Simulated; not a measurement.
These are the eigenvalues of the occupied orbitals of an atom or ion with whole-number occupations (eV). Method: Dirac Kohn-Sham, BLYP, spin-unpolarised, spherical densities, finite nucleus; Fermi nuclear charge, rms radius of each element as measured or else 0.836 A^(1/3) + 0.57 fm; computed with a radial shooting solver on a logarithmic mesh with Libxc functionals.

1s1/2: -221654.0
2s1/2: -46361.46
2p1/2: -45480.85
2p3/2: -30703.08
3s1/2: -12651.52
3p1/2: -12159.11
3p3/2: -8552.188
3d3/2: -7719.595
3d5/2: -7149.777
4s1/2: -3783.258
4p1/2: -3527.656
4p3/2: -2481.488
4d3/2: -2071.282
4d5/2: -1913.426
4f5/2: -1377.574
4f7/2: -1330.329
5s1/2: -1106.044
5p1/2: -986.2236
5p3/2: -674.4769
5d3/2: -496.7043
5d5/2: -454.5040
6s1/2: -301.5908
6p1/2: -254.2574
5f5/2: -241.0033
5f7/2: -231.1675
6p3/2: -178.6737
6d3/2: -119.6799
6d5/2: -112.0324
7s1/2: -101.9771

Which element is it, and in what charge state? The configuration may be excited.

Answer. Z = 118, oganesson, charge +7: Og7+ in [Rn] 5f14 6d(3/2: 4, 5/2: 5) 7s2. The list shows which subshells hold electrons but not how many an open one holds; the 1s level, -8145.6 hartree, gives Z - s = 127.6 by -(Z - s)^2/2, which with screening and relativity narrows Z to a few neighbours, and the depths of the outer levels then fix element, charge and occupations together.

The calculation behind this took 0.16 s (wall time) on one thread (processor not recorded).
